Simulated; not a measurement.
One start relaxed at several levels (unnamed code in def2-TZVP; correlated levels with the program's default frozen cores; the program runs unrestricted): TiH, multiplicity 2.

```xyz
2

Ti    -0.0059     0.0017    -0.9510
H      0.0059    -0.0017     0.9510
```
Charge 0, spin multiplicity 2.

CCSD(T) started from a stationary point reached with PBE0/def2-TZVP. Bonds are judged by distance (1.2 times the sum of covalent radii, 1.32 for bridging hydrogen, 1.5 where pieces are held stiffly; atoms across a flat four-ring of two O, N, S or halogen bridges, and doubly bridged s-block atoms, are not joined).

The multiplicity alone is fixed; the levels may sit in different spatial states.

```csv
level,first stationary point,lowering from it (kcal/mol),final structure,point group,Ti–H bonds (Å),lowest mode (cm⁻¹),"rough cost (core-s, shared machine)"
PBE,minimum,0.0,same bonds,C∞v,1.726,1597,60
r2SCAN,minimum,0.0,same bonds,C∞v,1.727,1617,200
B3LYP (VWN5),minimum,0.0,same bonds,C∞v,1.735,1528,100
PBE0,minimum,0.0,same bonds,C∞v,1.757,1561,100
CCSD(T),minimum,0.0,same bonds,C∞v,(withheld),(withheld),300 (from a pre-relaxed start)
```

**Question.** Estimate the withheld CCSD(T) entries.

**Answer.** 
- CCSD(T), Ti–H bonds (Å): 1.774
- CCSD(T), lowest mode (cm⁻¹): 1559

PBE: At this level the state lies 10.7 kcal/mol above the end found at multiplicity 4.
PBE: <S²> is 1.62 against 0.75 for a pure state, so the energy is that of a mixture of spin states.
r2SCAN: At this level the state lies 14.4 kcal/mol above the end found at multiplicity 4.
r2SCAN: <S²> is 1.65 against 0.75 for a pure state, so the energy is that of a mixture of spin states.
B3LYP (VWN5): At this level the state lies 10.4 kcal/mol above the end found at multiplicity 4.
B3LYP (VWN5): <S²> is 1.57 against 0.75 for a pure state, so the energy is that of a mixture of spin states.
PBE0: At this level the state lies 13.7 kcal/mol above the end found at multiplicity 4.
PBE0: <S²> is 1.75 against 0.75 for a pure state, so the energy is that of a mixture of spin states.
CCSD(T): At this level the state lies 8.07 kcal/mol above the end found at multiplicity 4.
CCSD(T): <S²> of the reference determinant is 1.76 against 0.75 for a pure state, so the energy is that of a mixture of spin states.
CCSD(T): Frozen core orbitals: 5, fewer than the noble-gas cores hold.
